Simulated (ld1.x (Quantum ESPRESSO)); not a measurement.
## Pseudopotential generation for phosphorus (P): ultrasoft, PW91, non-relativistic.

ld1.x (Quantum ESPRESSO) 7.5 was run on this input:

```
&input
   title='P', zed=15., rel=0, dft='PW91', iswitch=3,
   config='[Ne] 3s2 3p3 3d-2',
   nld=3, rlderiv=1.85, eminld=-3.0, emaxld=5.0, deld=0.02
 /
 &inputp
   pseudotype=3, tm=.true., lloc=-1, rcloc=1.40,
   nlcc=.true., new_core_ps=.true.,
   which_augfun='PSQ', rmatch_augfun=0.85,
   file_pseudopw='P.UPF', file_wfcaegen='ae.wfc', file_wfcncgen='nc.wfc', file_beta='beta', file_chi='chi', file_wfcusgen='us.wfc'
 /
6
3S  1  0   2.00   0.00  1.55  1.70  0.0
3S  1  0   0.00  -0.20  1.55  1.70  0.0
3P  2  1   3.00   0.00  1.35  1.60  0.0
3P  2  1   0.00   0.05  1.35  1.60  0.0
3D  3  2  -2.00   0.05  1.10  1.40  0.0
3D  3  2  -2.00   1.45  1.10  1.40  0.0
 &test
   configts(1)='3s2 3p3'
 /
```

Command:

```bash
ld1.x < P.in > P.out
```

Resulting log (shortened: banner, matrices, multipoles, cross overlaps and the repeated all-electron block are left out):

```
[... start of the log left out ...]
     s(1S/1S) =  1.000000  <r> =   0.1040  <r2> =    0.0145  r(max) =   0.0684
     s(2S/2S) =  1.000000  <r> =   0.5218  <r2> =    0.3246  r(max) =   0.4187
     s(2P/2P) =  1.000000  <r> =   0.4857  <r2> =    0.2962  r(max) =   0.3559
     s(3S/3S) =  1.000000  <r> =   1.8993  <r2> =    4.2012  r(max) =   1.5753
     s(3P/3P) =  1.000000  <r> =   2.3714  <r2> =    6.7871  r(max) =   1.8302

     ------------------------ End of All-electron run ------------------------

     --------------------- Generating US pseudopotential ---------------------

      Generating local potential from pseudized AE potential:
      Matching radius rcloc =   1.4000

      Local pseudo, rcloc= 1.408 Estimated cut-off energy=    12.09 Ry

      Computing core charge for nlcc:

       r > 0.99 : true rho core
      Core charge pseudized with two Bessel functions
      Integrated core pseudo-charge :   4.52
      Wfc-us  3S rcutus= 1.719  Estimated cut-off energy=    15.45 Ry
      Wfc-us  3S rcutus= 1.719  Estimated cut-off energy=    17.02 Ry
      Wfc-us  3P rcutus= 1.595  Estimated cut-off energy=    28.75 Ry
      Wfc-us  3P rcutus= 1.595  Estimated cut-off energy=    29.43 Ry
      Wfc-us  3D rcutus= 1.408  Estimated cut-off energy=    53.21 Ry
      Wfc-us  3D rcutus= 1.408  Estimated cut-off energy=    55.22 Ry

     Q pseudized with Bessel functions
     Expected ecutrho=     546.3665 due to l1=  2   l2=  2

 %%%%%%%%%%%%%%%%%%%%%%%%%%%%%%%%%%%%%%%%%%%%%%%%%%%%%%%%%%%%%%%%%%%%%%%%%%%%%%
     Error in routine chargeps (1):
     negative rho
 %%%%%%%%%%%%%%%%%%%%%%%%%%%%%%%%%%%%%%%%%%%%%%%%%%%%%%%%%%%%%%%%%%%%%%%%%%%%%%

     stopping ...
```

The run stopped because the spherical valence density built from the smooth waves and the augmentation charge turned negative at some radius.

The run took about 0.12 s on one core of a shared server CPU.
